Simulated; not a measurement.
The gradient vanishes at this geometry of SiH2(OH)2 (point group Cs).

```xyz
7

Si    -0.2084     0.0000    -0.3706
O     -0.3087     0.0000     1.2898
H     -1.1895     0.0000     1.6927
O      1.4030     0.0000    -0.7328
H      2.0035     0.0000     0.0280
H     -0.8500     1.2196    -0.9535
H     -0.8500    -1.2196    -0.9535
```
Charge 0, spin multiplicity 1.

Minimum or saddle, according to PBE/def2-TZVP, restricted?

First-order saddle, 263i cm⁻¹. Vibrational wavenumbers (cm⁻¹): 263i, 72, 289, 672, 689, 740, 775, 830, 902, 955, 985, 2148 (the lowest ones). The lowest imaginary mode moves mainly H5, H3. Stepping along it and relaxing lowers the energy by 1.30 kcal/mol: the bonds are kept, in a shape that is tetrahedral (that point against this one: sorted bond angles differing by up to 9°; H–O–Si–O torsions 83/85° against 0/180°), and the point group is then Cs (minimum). Another start of this set ends 1.15 kcal/mol lower than the final point (tetrahedral; that end against this one: another conformation, H–O–Si–O torsions 66° against 83/85°; C2).
